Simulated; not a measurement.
Results of a calculation; reference values are marked as such.
Q: Level of theory: scalar-relativistic Kohn-Sham, PBE, spin-polarised, spherical densities, finite nucleus; open shells are filled with parallel spins first (spin-orbit coupling, left out, can overturn this in heavy ions); Fermi nuclear charge, rms radius of each element as measured or else 0.836 A^(1/3) + 0.57 fm (a radial shooting solver on a logarithmic mesh with Libxc functionals). Each species is in its NIST ground configuration. Rank Fr, Tl, U, Th, Pb, Rn, At, Ac, Ra, Po, Pa, Bi by mean radius of the outermost orbital (bohr), largest first.

A: Fr 5.45, Ra 4.74, Ac 4.38, Pa 4.23, U 4.17, Th 4.15, Tl 3.81, Pb 3.33, Bi 3.02, Po 2.86, At 2.65, Rn 2.48.

Run times: 24 timed runs behind this took 0.31 to 0.37 s of wall time each (median 0.33 s), on one thread (processor not recorded).
